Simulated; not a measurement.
Results of a calculation; reference values are marked as such.
Ionisation ladder of rubidium, from Rb9+ to Rb16+. Each ion is in the ground configuration listed by NIST, and IE = E(next ion) - E(this ion). Code: a radial shooting solver on a logarithmic mesh with Libxc functionals. Model: scalar-relativistic Kohn-Sham, r2SCAN, spin-polarised, spherical densities, finite nucleus; open shells are filled with parallel spins first (spin-orbit coupling, left out, can overturn this in heavy ions); meta-GGA in the generalised Kohn-Sham scheme; Fermi nuclear charge, rms radius 4.2036 fm.

\begin{tabular}{lrrrrrrrrr}
species & configuration & E (hartree) & IE, Delta-SCF (eV) & -e(HOMO) (eV) & HOMO & <r> HOMO (bohr) & IE, NIST (eV) & kind & error (eV) \\ \hline
Rb9+ & [Ar] 3d10 & -2957.47481 & 278.23 & 259.23 & 3d & 0.511 & 277.1 & exp. & +1.1 \\
Rb10+ & [Ar] 3d9 & -2947.24995 & 317.36 & 297.60 & 3d down & 0.498 & 313 & theory & +4.3 \\
Rb11+ & [Ar] 3d8 & -2935.58721 & 357.94 & 337.48 & 3d down & 0.486 & 356 & theory & +1.9 \\
Rb12+ & [Ar] 3d7 & -2922.43316 & 399.85 & 378.76 & 3d down & 0.475 & 400 & theory & -0.2 \\
Rb13+ & [Ar] 3d6 & -2907.73899 & 442.91 & 421.29 & 3d down & 0.465 & 443 & theory & -0.1 \\
Rb14+ & [Ar] 3d5 & -2891.46235 & 505.64 & 482.21 & 3d up & 0.449 & 502 & theory & +3.6 \\
Rb15+ & [Ar] 3d4 & -2872.88027 & 553.56 & 529.48 & 3d up & 0.440 & 550 & theory & +3.6 \\
Rb16+ & [Ar] 3d3 & -2852.53732 & 602.74 & 578.05 & 3d up & 0.431 & 601 & theory & +1.7 \\
\end{tabular}

Reference values: NIST Atomic Spectra Database (exp. = measured, semi-emp. = semi-empirical, theory = theoretical value adopted there). Errors are taken from the NIST values before rounding. The ionisation energy per charge of the ion left behind rises most, in proportion, at Rb14+ ([Ar] 3d5), from 31.636 to 33.710 eV. Open shells are spherical and high-spin; term and fine-structure splittings are not resolved.

Timing: 9 timed runs behind this took 0.15 to 5.6 s of wall time each (median 0.16 s), on one thread (processor not recorded).
